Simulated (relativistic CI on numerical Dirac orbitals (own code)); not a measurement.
# Og109+: computed level list

These numbers are calculated, not measured: Dirac-Coulomb-Breit CI, separate exchange-only KLI orbitals for each configuration, model QED (radiative potential, 1s self-energy scaled to tabulated hydrogen-like ionisation energies up to Z = 110 and extrapolated), unscaled Slater integrals (own radial code, finite nucleus).

Configuration list (outside the closed core 1s2): 2s²2p⁵, 2s2p⁶, 2s²2p⁴3s, 2s²2p⁴3p, 2s²2p⁴3d, 2p⁶3s, 2s2p⁵3s, 2s²2p⁴4s, 2p⁶3p, 2s²2p³3s², 2s²2p⁴4p, 2s²2p⁴4d, 2p⁶3d, 2s2p⁵3p, 2s²2p⁴4f, 2s²2p³3s3p. Levels of other configurations are missing.

The lowest level is 2s²2p⁵ ²P°3/2, with 100 % of that term; Hund's rules for 2s²2p⁵ give ²P° with J = 3/2, in agreement.

```tsv
No.	Configuration	Term	J	E (10³ cm⁻¹)	%	Lifetime (s)	jj configuration (%)
1	2s²2p⁵	²P°	3/2	0	100		2p3/2^3 (100)
2	2s²2p⁵	²P°	1/2	121091	100	3.91e-14	2p1/2 2p3/2^4 (100)
3	2s2p⁶	²S	1/2	127734	100	2.67e-16	2s (100)
4	2p⁴(3P)3s	⁴P	5/2	160572	67	2.10e-15	2p3/2^2 3s (100)
5	2p⁴(3P)3s	²P	3/2	160770	56	3.52e-16	2p3/2^2 3s (100)
6	2p⁴(1S)3s	²S	1/2	161701	66	7.05e-16	2p3/2^2 3s (100)
7	2p⁴(3P)3p	²D°	5/2	162522	37	4.41e-14	2p3/2^2 3p1/2 (100)
8	2p⁴(3P)3p	⁴P°	3/2	162564	30	6.90e-14	2p3/2^2 3p1/2 (100)
9	2p⁴(1S)3p	²P°	1/2	163591	74	5.02e-14	2p3/2^2 3p1/2 (100)
10	2p⁴(3P)3p	⁴D°	7/2	197285	67	3.35e-15	2p3/2^2 3p3/2 (100)
11	2p⁴(3P)3p	²D°	5/2	197303	52	3.36e-15	2p3/2^2 3p3/2 (100)
12	2p⁴(1D)3p	²P°	1/2	197326	52	3.37e-15	2p3/2^2 3p3/2 (100)
13	2p⁴(3P)3p	²P°	3/2	198132	50	3.00e-15	2p3/2^2 3p3/2 (100)
14	2p⁴(1S)3p	²P°	3/2	198579	72	3.33e-15	2p3/2^2 3p3/2 (100)
15	2p⁴(3P)3d	²F	7/2	199347	39	4.47e-15	2p3/2^2 3d3/2 (100)
16	2p⁴(1D)3d	²F	5/2	199407	30	6.97e-16	2p3/2^2 3d3/2 (100)
17	2p⁴(3P)3d	⁴D	3/2	199447	31	2.09e-15	2p3/2^2 3d3/2 (100)
18	2p⁴(3P)3d	⁴P	1/2	199492	54	2.97e-16	2p3/2^2 3d3/2 (100)
19	2p⁴(1S)3d	²D	3/2	200480	70	1.31e-15	2p3/2^2 3d3/2 (100)
20	2p⁴(3P)3d	⁴F	9/2	205378	67	2.73e-13	2p3/2^2 3d5/2 (100)
21	2p⁴(1D)3d	²F	7/2	205397	50	1.06e-13	2p3/2^2 3d5/2 (100)
22	2p⁴(3P)3d	²P	1/2	205623	66	1.95e-16	2p3/2^2 3d5/2 (100)
23	2p⁴(3P)3d	²D	5/2	205934	54	7.71e-17	2p3/2^2 3d5/2 (100)
24	2p⁴(3P)3d	²P	3/2	205947	47	7.24e-17	2p3/2^2 3d5/2 (100)
25	2p⁴(1S)3d	²D	5/2	206643	70	1.70e-16	2p3/2^2 3d5/2 (100)
26	2p⁴(3P)4s	⁴P	5/2	252870	67	9.45e-16	2p3/2^2 4s (100)
27	2p⁴(3P)4s	²P	3/2	252934	56	5.36e-16	2p3/2^2 4s (100)
28	2p⁴(3P)4p	²D°	5/2	253623	37	8.78e-16	2p3/2^2 4p1/2 (100)
29	2p⁴(3P)4p	⁴P°	3/2	253642	30	8.73e-16	2p3/2^2 4p1/2 (100)
30	2p⁴(1S)4s	²S	1/2	253959	66	7.25e-16	2p3/2^2 4s (100)
31	2p⁴(1S)4p	²P°	1/2	254694	74	8.75e-16	2p3/2^2 4p1/2 (100)
32	2p⁴(3P)4p	⁴D°	7/2	267765	67	4.33e-15	2p3/2^2 4p3/2 (100)
33	2p⁴(3P)4p	²D°	5/2	267772	52	4.20e-15	2p3/2^2 4p3/2 (100)
34	2p⁴(1D)4p	²P°	1/2	267781	52	4.06e-15	2p3/2^2 4p3/2 (100)
35	2p⁴(3P)4p	²P°	3/2	268063	53	4.27e-15	2p3/2^2 4p3/2 (100)
36	2p⁴(3P)4d	²F	7/2	268540	39	1.38e-15	2p3/2^2 4d3/2 (100)
37	2p⁴(1D)4d	²F	5/2	268562	30	8.85e-16	2p3/2^2 4d3/2 (100)
38	2p⁴(3P)4d	⁴D	3/2	268584	29	1.27e-15	2p3/2^2 4d3/2 (100)
39	2p⁴(3P)4d	⁴P	1/2	268592	54	5.86e-16	2p3/2^2 4d3/2 (100)
40	2p⁴(1S)4p	²P°	3/2	268893	69	4.27e-15	2p3/2^2 4p3/2 (100)
41	2p⁴(1S)4d	²D	3/2	269627	72	1.10e-15	2p3/2^2 4d3/2 (100)
42	2p⁴(3P)4d	⁴F	9/2	271148	67	9.91e-16	2p3/2^2 4d5/2 (100)
43	2p⁴(1D)4d	²F	7/2	271155	50	9.88e-16	2p3/2^2 4d5/2 (100)
44	2p⁴(3P)4d	²P	1/2	271238	66	3.67e-16	2p3/2^2 4d5/2 (100)
45	2p⁴(3P)4d	²D	5/2	271357	54	1.75e-16	2p3/2^2 4d5/2 (100)
```

Energies count from the lowest computed level; ° marks odd parity; lifetimes are radiative, by E1, M1, E2, M2 decay to levels of this space only. Percentages are summed over parent terms; the parents shown are those of the largest component, closed shells are left out there. Filled j subshells are mostly left out of the jj labels.

The mean weight of the leading LS term, summed over parents, in these 45 levels is 57 %, and that of the leading jj configuration (from the same eigenvectors) 100 %, so jj coupling describes them better and the LS labels are nominal.

At this charge energies of transitions that change n are usually good to better than 1 %, and those within a shell (Δn = 0) to a few per cent.

LS names give the leading component of a level, which can be under half, so a name can repeat, a term be missing and a line seem to break the LS rules.

The calculation behind this took 0.73 s of wall time on one thread (processor not recorded).
